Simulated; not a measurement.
The numbers below are computed, except where a source is named.
Ionisation ladder of platinum, from Pt XLV to Pt LXVI. Each ion is in the ground configuration listed by NIST, and IE = E(next ion) - E(this ion). Level of theory: scalar-relativistic Kohn-Sham, exchange-only LDA, spin-polarised, spherical densities, point nucleus; open shells are filled with parallel spins first (spin-orbit coupling, left out, can overturn this in heavy ions) (a radial shooting solver on a logarithmic mesh with Libxc functionals).

species,configuration,E (hartree),"IE, Delta-SCF (eV)",-e(HOMO) (eV),HOMO,<r> HOMO (bohr),"IE, NIST (eV)",kind,error (eV)
Pt XLV,[Ar] 3d10 4s2 4p4,-17095.8904,2321.4,2294.5,4p down,0.381,2291,theory,+30.4
Pt XLVI,[Ar] 3d10 4s2 4p3,-17010.5788,2394.9,2366.5,4p up,0.379,2350,theory,+44.9
Pt XLVII,[Ar] 3d10 4s2 4p2,-16922.5696,2454.0,2425.8,4p up,0.377,2536,theory,-82.0
Pt XLVIII,[Ar] 3d10 4s2 4p1,-16832.3870,2512.4,2484.7,4p up,0.375,2603,theory,-90.6
Pt XLIX,[Ar] 3d10 4s2,-16740.0571,2773.4,2746.4,4s,0.364,2762,theory,+11.4
Pt L,[Ar] 3d10 4s1,-16638.1362,2840.1,2812.9,4s up,0.362,2828,semi-emp.,+12.3
Pt LI,[Ar] 3d10,-16533.7630,4740.6,4675.6,3d,0.165,4715,exp.,+25.6
Pt LII,[Ar] 3d9,-16359.5483,4876.5,4811.0,3d down,0.164,4839,theory,+37.5
Pt LIII,[Ar] 3d8,-16180.3400,5013.4,4947.4,3d down,0.163,4980,theory,+33.4
Pt LIV,[Ar] 3d7,-15996.1014,5151.1,5084.7,3d down,0.161,5128,theory,+23.1
Pt LV,[Ar] 3d6,-15806.8015,5289.5,5222.9,3d down,0.160,5270,theory,+19.5
Pt LVI,[Ar] 3d5,-15612.4168,5468.5,5399.4,3d up,0.159,5410,theory,+58.5
Pt LVII,[Ar] 3d4,-15411.4545,5612.4,5542.9,3d up,0.158,5654,theory,-41.6
Pt LVIII,[Ar] 3d3,-15205.2013,5757.4,5687.4,3d up,0.157,5800,theory,-42.6
Pt LIX,[Ar] 3d2,-14993.6216,5903.1,5832.8,3d up,0.156,5959,theory,-55.9
Pt LX,[Ar] 3d1,-14776.6855,6049.5,5978.9,3d up,0.155,6106,theory,-56.5
Pt LXI,[Ar],-14554.3715,6647.8,6587.0,3p,0.173,6517,theory,+130.8
Pt LXII,[Ne] 3s2 3p5,-14310.0685,6776.7,6716.3,3p down,0.173,6646,theory,+130.7
Pt LXIII,[Ne] 3s2 3p4,-14061.0282,6903.7,6844.3,3p down,0.172,6787,theory,+116.7
Pt LXIV,[Ne] 3s2 3p3,-13807.3230,7070.1,7007.3,3p up,0.171,6918,theory,+152.1
Pt LXV,[Ne] 3s2 3p2,-13547.5032,7201.9,7139.4,3p up,0.170,7512,theory,-310.1
Pt LXVI,[Ne] 3s2 3p1,-13282.8380,7331.8,7270.3,3p up,0.169,7660,theory,-328.2

Reference values: NIST Atomic Spectra Database (exp. = measured, semi-emp. = semi-empirical, theory = theoretical value adopted there). Errors are taken from the NIST values before rounding. The ionisation energy per charge of the ion left behind rises most, in proportion, at Pt LI ([Ar] 3d10), from 56.803 to 92.953 eV. Open shells are spherical and high-spin; term and fine-structure splittings are not resolved. Spin-orbit splitting is averaged out at the scalar-relativistic level.

Timing: 23 timed runs behind this took 0.09 to 0.18 s of wall time each (median 0.12 s), on one thread (processor not recorded).
